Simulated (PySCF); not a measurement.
**Spinor energies of Rn (radon, neutral)**

Start: [Rn]. Calculated with PySCF 2.14 in x2c-TZVPall-2c with one added diffuse shell each of s, p, d, f type (12s12p10d4f, 126 functions): generalised Hartree-Fock with the X2C-1e Hamiltonian and a Gaussian nucleus; one run each with spin-orbit coupling (SO) switched off, then screened by Boettger's factors.

```json
{"spinor shell": "1s1/2", "electrons": "2", "ε, spin-free (eV)": "-98983.1", "ε, screened SO (eV)": "-98931.2", "weight of nominal j (screened SO)": "1.000", "rms radius, screened SO (bohr)": "0.0169"}
{"spinor shell": "2s1/2", "electrons": "2", "ε, spin-free (eV)": "-18192.0", "ε, screened SO (eV)": "-18175.5", "weight of nominal j (screened SO)": "1.000", "rms radius, screened SO (bohr)": "0.0683"}
{"spinor shell": "2p1/2", "electrons": "2", "ε, spin-free (eV)": "-15456.0", "ε, screened SO (eV)": "-17460.8", "weight of nominal j (screened SO)": "1.000", "rms radius, screened SO (bohr)": "0.0575"}
{"spinor shell": "3s1/2", "electrons": "2", "ε, spin-free (eV)": "-4539.6", "ε, screened SO (eV)": "-4534.0", "weight of nominal j (screened SO)": "1.000", "rms radius, screened SO (bohr)": "0.174"}
{"spinor shell": "3p1/2", "electrons": "2", "ε, spin-free (eV)": "-3755.1", "ε, screened SO (eV)": "-4211.2", "weight of nominal j (screened SO)": "1.000", "rms radius, screened SO (bohr)": "0.166"}
{"spinor shell": "3p3/2", "electrons": "4", "ε, spin-free (eV)": "-3755.1", "ε, screened SO (eV)": "-3580.2", "weight of nominal j (screened SO)": "1.000", "rms radius, screened SO (bohr)": "0.183"}
{"spinor shell": "3d3/2", "electrons": "4", "ε, spin-free (eV)": "-2985.6", "ε, screened SO (eV)": "-3062.2", "weight of nominal j (screened SO)": "1.000", "rms radius, screened SO (bohr)": "0.160"}
{"spinor shell": "3d5/2", "electrons": "6", "ε, spin-free (eV)": "-2985.6", "ε, screened SO (eV)": "-2930.4", "weight of nominal j (screened SO)": "1.000", "rms radius, screened SO (bohr)": "0.165"}
{"spinor shell": "4s1/2", "electrons": "2", "ε, spin-free (eV)": "-1124.5", "ε, screened SO (eV)": "-1122.7", "weight of nominal j (screened SO)": "1.000", "rms radius, screened SO (bohr)": "0.379"}
{"spinor shell": "4p1/2", "electrons": "2", "ε, spin-free (eV)": "-863.51", "ε, screened SO (eV)": "-979.35", "weight of nominal j (screened SO)": "1.000", "rms radius, screened SO (bohr)": "0.381"}
{"spinor shell": "4p3/2", "electrons": "4", "ε, spin-free (eV)": "-863.51", "ε, screened SO (eV)": "-818.58", "weight of nominal j (screened SO)": "1.000", "rms radius, screened SO (bohr)": "0.416"}
{"spinor shell": "4d3/2", "electrons": "4", "ε, spin-free (eV)": "-568.83", "ε, screened SO (eV)": "-586.49", "weight of nominal j (screened SO)": "1.000", "rms radius, screened SO (bohr)": "0.421"}
{"spinor shell": "4d5/2", "electrons": "6", "ε, spin-free (eV)": "-568.83", "ε, screened SO (eV)": "-555.71", "weight of nominal j (screened SO)": "1.000", "rms radius, screened SO (bohr)": "0.431"}
{"spinor shell": "4f5/2", "electrons": "6", "ε, spin-free (eV)": "-246.92", "ε, screened SO (eV)": "-250.07", "weight of nominal j (screened SO)": "1.000", "rms radius, screened SO (bohr)": "0.440"}
{"spinor shell": "4f7/2", "electrons": "8", "ε, spin-free (eV)": "-246.92", "ε, screened SO (eV)": "-243.00", "weight of nominal j (screened SO)": "1.000", "rms radius, screened SO (bohr)": "0.443"}
{"spinor shell": "5s1/2", "electrons": "2", "ε, spin-free (eV)": "-229.12", "ε, screened SO (eV)": "-228.66", "weight of nominal j (screened SO)": "1.000", "rms radius, screened SO (bohr)": "0.821"}
{"spinor shell": "5p1/2", "electrons": "2", "ε, spin-free (eV)": "-150.25", "ε, screened SO (eV)": "-174.21", "weight of nominal j (screened SO)": "1.000", "rms radius, screened SO (bohr)": "0.873"}
{"spinor shell": "5p3/2", "electrons": "4", "ε, spin-free (eV)": "-150.25", "ε, screened SO (eV)": "-140.80", "weight of nominal j (screened SO)": "1.000", "rms radius, screened SO (bohr)": "0.951"}
{"spinor shell": "5d3/2", "electrons": "4", "ε, spin-free (eV)": "-57.059", "ε, screened SO (eV)": "-59.786", "weight of nominal j (screened SO)": "1.000", "rms radius, screened SO (bohr)": "1.13"}
{"spinor shell": "5d5/2", "electrons": "6", "ε, spin-free (eV)": "-57.059", "ε, screened SO (eV)": "-54.918", "weight of nominal j (screened SO)": "1.000", "rms radius, screened SO (bohr)": "1.17"}
{"spinor shell": "6s1/2", "electrons": "2", "ε, spin-free (eV)": "-29.196", "ε, screened SO (eV)": "-29.150", "weight of nominal j (screened SO)": "1.000", "rms radius, screened SO (bohr)": "2.04"}
{"spinor shell": "6p1/2", "electrons": "2", "ε, spin-free (eV)": "-11.611", "ε, screened SO (eV)": "-14.673", "weight of nominal j (screened SO)": "1.000", "rms radius, screened SO (bohr)": "2.40"}
{"spinor shell": "6p3/2", "electrons": "4", "ε, spin-free (eV)": "-11.611", "ε, screened SO (eV)": "-10.452", "weight of nominal j (screened SO)": "1.000", "rms radius, screened SO (bohr)": "2.77"}
```

Task: Where does 2p3/2 lie, and what is the 2p spin-orbit splitting (screened SO)?

Result: At -14706.3 eV, 2754.6 eV above 2p1/2.

```tsv
quantity	spin-free	screened SO
E (hartree)	-23536.93322	-23589.50446
M_J	0	0
⟨J²⟩	0.000	0.000
⟨L²⟩	0.000	0.326
⟨S²⟩	0.000	0.326
```

Breit and QED terms are absent; they matter most for the inner s and p1/2 levels.

Densities and radii are taken from the X2C orbitals without a picture-change correction, which distorts them close to the nucleus.

Without spin-orbit coupling the j labels of p, d and f shells carry no meaning; the spin-free column gives the mean over the occupied spinors of each nl shell.

Timing: of two timed runs behind this, the shorter took 7.6 s of wall time and the longer 8.5 s, on one thread of AMD EPYC 7B13. The hosts were shared with other jobs. Work shared with other runs, such as the integrals, isn't counted.
